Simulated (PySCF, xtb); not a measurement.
C2H5ClF2Si, SMILES CC(F)(F)[SiH2]Cl.

xtb with GFN2-xTB at its own geometry gives an orbital gap of 5.36 eV and a dipole moment of 2.46 D.

Geometry: PBE0-D3(BJ)/def2-SVP. This is a generated structure with no PubChem entry under its InChIKey; it may be hypothetical. Other conformers were not sampled.

What does PySCF with PBE/def2-TZVP give? (An estimate is asked for; the answer gives what the named calculation found.)

gap 6.05 eV (levels -7.08 and -1.02 eV), dipole 1.40 D.
